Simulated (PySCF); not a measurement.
All runs: PySCF with density fitting, gas phase, non-relativistic, closed shells, each molecule at its own PBE0-D3(BJ)/def2-SVP geometry. Shieldings use GIAOs. All basis functions are spherical. Starting from PBE0/6-31G, one thing was changed at a time: the basis to pcSseg-1, the basis to aug-cc-pVDZ, the basis to STO-3G, the basis to 6-311+G(2d,p).

Changes against PBE0/6-31G in 4 molecules:

```csv
molecule,changed to,mean 15N shielding (ppm),HOMO energy (eV),mean 1H shielding (ppm),mean 13C shielding (ppm)
[SiH3]/N=C1/C=CC1,pcSseg-1,-25.7,-0.39,-1.20,-24.4
[SiH3]/N=C1/C=CC1,aug-cc-pVDZ,+8.0,-0.35,-1.24,-7.1
[SiH3]/N=C1/C=CC1,STO-3G,+81.2,+2.66,+1.38,+55.1
[SiH3]/N=C1/C=CC1,"6-311+G(2d,p)",-12.0,-0.40,-1.14,-20.5
CC#C/C=N\[SiH3],pcSseg-1,-25.7,-0.45,-1.15,-21.7
CC#C/C=N\[SiH3],aug-cc-pVDZ,+12.9,-0.44,-1.17,-5.2
CC#C/C=N\[SiH3],STO-3G,+78.1,+2.62,+1.31,+48.8
CC#C/C=N\[SiH3],"6-311+G(2d,p)",-11.9,-0.49,-1.04,-18.7
C#CC/C=N/[SiH3],pcSseg-1,-29.2,-0.43,-1.18,-22.0
C#CC/C=N/[SiH3],aug-cc-pVDZ,+6.7,-0.41,-1.29,-5.9
C#CC/C=N/[SiH3],STO-3G,+89.2,+2.74,+1.40,+51.0
C#CC/C=N/[SiH3],"6-311+G(2d,p)",-17.3,-0.47,-1.18,-19.0
C[Si@@H]1C[C@H]1C#N,pcSseg-1,-34.8,-0.12,-1.23,-16.3
C[Si@@H]1C[C@H]1C#N,aug-cc-pVDZ,+2.4,-0.06,-1.18,-3.8
C[Si@@H]1C[C@H]1C#N,STO-3G,+68.1,+2.01,+0.32,+35.1
C[Si@@H]1C[C@H]1C#N,"6-311+G(2d,p)",-21.3,-0.09,-1.05,-14.3
```

For `C#CC[SiH2]N=C` the PBE0/6-31G run gave mean 15N shielding -122.6 ppm, HOMO energy -6.76 eV, mean 1H shielding 27.67 ppm, mean 13C shielding 121.5 ppm. The changed runs lost their labels:

```tsv
run	mean 15N shielding (ppm)	HOMO energy (eV)	mean 1H shielding (ppm)	mean 13C shielding (ppm)
A	-112.3	-7.17	26.57	116.2
B	-137.0	-7.22	26.73	102.8
C	-151.2	-7.17	26.67	99.7
D	-9.4	-4.14	28.91	170.1
```

Task: Which run belongs to which change?

Result: A: aug-cc-pVDZ; B: 6-311+G(2d,p); C: pcSseg-1; D: STO-3G.

```json
{"run": "A", "change of mean 15N shielding (ppm), here / mean of the others": "+10.3 / +7.5", "change of HOMO energy (eV), here / mean of the others": "-0.41 / -0.31", "change of mean 1H shielding (ppm), here / mean of the others": "-1.10 / -1.22", "change of mean 13C shielding (ppm), here / mean of the others": "-5.3 / -5.5", "next best match": "6-311+G(2d,p)"}
{"run": "B", "change of mean 15N shielding (ppm), here / mean of the others": "-14.4 / -15.6", "change of HOMO energy (eV), here / mean of the others": "-0.46 / -0.36", "change of mean 1H shielding (ppm), here / mean of the others": "-0.94 / -1.10", "change of mean 13C shielding (ppm), here / mean of the others": "-18.7 / -18.1", "next best match": "pcSseg-1"}
{"run": "C", "change of mean 15N shielding (ppm), here / mean of the others": "-28.6 / -28.9", "change of HOMO energy (eV), here / mean of the others": "-0.41 / -0.35", "change of mean 1H shielding (ppm), here / mean of the others": "-1.00 / -1.19", "change of mean 13C shielding (ppm), here / mean of the others": "-21.8 / -21.1", "next best match": "6-311+G(2d,p)"}
{"run": "D", "change of mean 15N shielding (ppm), here / mean of the others": "+113.2 / +79.2", "change of HOMO energy (eV), here / mean of the others": "+2.62 / +2.51", "change of mean 1H shielding (ppm), here / mean of the others": "+1.24 / +1.10", "change of mean 13C shielding (ppm), here / mean of the others": "+48.6 / +47.5", "next best match": "aug-cc-pVDZ"}
```

Each run is given to the change whose mean effect on the other molecules lies nearest, every quantity measured in units of its scatter between molecules.

Task: Would one quantity have been enough? Give each run to the change with the nearest mean effect on that quantity alone.

Result: mean 15N shielding: 4 of 4 runs rightly; mean 13C shielding: 4 of 4 runs rightly; HOMO energy: 2 of 4 runs rightly; mean 1H shielding: 2 of 4 runs rightly.

Only sets that this rule tells apart clearly are shown.

Wall times with 13 atoms in the input: PBE0/STO-3G NMR shielding (5 runs), 2.7 to 3.7 s each; PBE0/6-31G NMR shielding (5 runs), 5.3 to 7.2 s each; PBE0/pcSseg-1 NMR shielding (5 runs), 9.1 to 16 s each; PBE0/6-311+G(2d,p) NMR shielding (5 runs), 18 to 36 s each; PBE0/aug-cc-pVDZ NMR shielding (5 runs), 19 to 38 s each. They ran on one thread of various Arm Neoverse and Intel Xeon processors. The times give a sense of scale, and aren't a controlled comparison. The hosts were shared with other jobs.
